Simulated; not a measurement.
Reactions of `C[CH2][GeH]`.

Computed with an electronic-structure code on PBE0-D4/def2-TZVP structures; ΔE is electronic, products minus reactants. CCSD(T)/CBS adds triple-zeta CCSD(T) − MP2 to the extrapolated MP2 energy (def2 sets, frozen cores). This one scheme is used for every species. DFT in def2-TZVPP. B3LYP here is the variant with VWN-RPA as its local correlation; programs differ in this. For Ge, Se outer-core shells are correlated without core-valence functions, which leaves a few kJ/mol of doubt a bond. Scalar relativity is left out up to krypton. One conformer a species, not always the lowest.

| reaction | B3LYP-D4 (kJ/mol) | MP2/CBS(def2) (kJ/mol) | CCSD/CBS(def2) (kJ/mol) | CCSD(T)/CBS(def2) (kJ/mol) |
| --- | --- | --- | --- | --- |
| `C[CH2][GeH]` + `N=C1O[SiH]1O` → `CO[SiH]1OC1=N` + `[CH3][GeH]` | 34 | 49 | 43 | 43 |
| `C[CH2][GeH]` + `CCCSCC` → `C[CH2][Ge][CH2]C` + `CCSC` | -20 | -26 | -20 | -22 |
| `C[CH2][GeH]` + `CNC` → `C[N](C)[GeH]` + `CC` | -121 | -124 | -112 | -118 |
| `C[CH2][GeH]` + `C[SiH2]S[SiH2]Cl` → `C[SiH2]S[SiH](C)Cl` + `[CH3][GeH]` | -73 | -72 | -68 | -69 |
| `C[CH2][GeH]` + `C[SeH]` → `CC[Se]C` + `[GeH2]` | 21 | 24 | 23 | 23 |
| `C[CH2][GeH]` + `N[SiH2]B(O)Cl` → `C[CH2][Ge][NH2]` + `OB([SiH3])Cl` | -49 | -53 | -45 | -49 |
| `C[CH2][GeH]` + `OCF` → `CCOCF` + `[GeH2]` | 47 | 66 | 54 | 56 |
| `C[CH2][GeH]` + NH₃ → `[NH2][GeH]` + `CC` | -107 | -102 | -99 | -100 |

Largest T1 diagnostic: 0.016, for `C[N](C)[GeH]`.

Wall times of runs on species here: PBE0-D4/def2-TZVP vibrational analysis (17 runs), 3 s to 3.3 min each. They ran on 2 to 4 threads of various AMD EPYC, Arm Neoverse and Intel Xeon processors (where recorded), plus one NVIDIA H100 GPU for one of the runs. Some shared hosts and GPUs; development build.
